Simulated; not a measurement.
Reactions of CH$_{7}$BOSi (`OBC[SiH3]`).

Computed with an electronic-structure code on PBE0-D4/def2-TZVP structures; ΔE is electronic, products minus reactants. CCSD(T)/CBS is the MP2 limit (def2-TZVPP, def2-QZVPP) plus CCSD(T) − MP2 in def2-TZVPP, frozen cores. This one scheme is used for every species. def2 core potentials past Kr. For As, Ga, Se, Te outer-core shells are correlated without core-valence functions, which leaves a few kJ/mol of doubt a bond. Scalar relativity is left out up to krypton. Each species was taken in one conformer, which may not be the lowest. Close contacts that the SMILES don't draw, and that count in the energies: S···B 2.14 Å in `BCSBO`; Ga···O 2.21 Å in `OB[NH][GaH2]`.

| reaction | HF/CBS(def2) (eV) |
| --- | --- |
| `OBC[SiH3]` + `O=CO` → `O=COC[SiH3]` + `BO` | 1.18 |
| `OBC[SiH3]` + `[SeH][SiH2][TeH]` → `OB[TeH]` + `[SiH3]C[SiH2][SeH]` | 0.31 |
| `OBC[SiH3]` + `BCS` → `BCSBO` + `C[SiH3]` | -0.49 |
| `OBC[SiH3]` + H₂O → `OBO` + `C[SiH3]` | -1.44 |
| `OBC[SiH3]` + `[AlH2][NH][SiH3]` → `[AlH2][N]([SiH3])[SiH3]` + `CBO` | -0.50 |
| `OBC[SiH3]` + `C1[SiH2][AsH]1` → `[SiH3][As]1C[SiH2]1` + `CBO` | -0.24 |
| `OBC[SiH3]` + `COC(N)N` → `COC(N)[SiH3]` + `NCBO` | 0.95 |
| `OBC[SiH3]` + `[NH2][GaH2]` → `OB[NH][GaH2]` + `C[SiH3]` | -0.92 |
| `OBC[SiH3]` + `CB[SiH2][SiH2][AlH2]` → `[AlH2][SiH2]BC[SiH3]` + `CB[SiH2]O` | 0.70 |
| `OBC[SiH3]` + HCl → `OBCl` + `C[SiH3]` | -0.93 |

Q: Give the CCSD(T)/CBS values in the same order. (Best estimate.)

A: the program gave: 1.26, 0.22, -0.92, -1.22, -0.49, -0.36, 0.81, -0.86, 0.91, -0.83 eV.

Largest T1 diagnostic: 0.016, for `O=CO`.

Wall-clock times of runs on species here (2 to 15 atoms): PBE0-D4/def2-TZVPP single point (27 runs), 0.2 to 6.5 s each; PBE0-D4/def2-TZVP vibrational analysis (20 runs), 0.8 s to 5.3 min each. They ran on 2 to 4 threads of various AMD EPYC, Arm Neoverse and Intel Xeon processors (where recorded). Some hosts were shared, and the program was a development build.
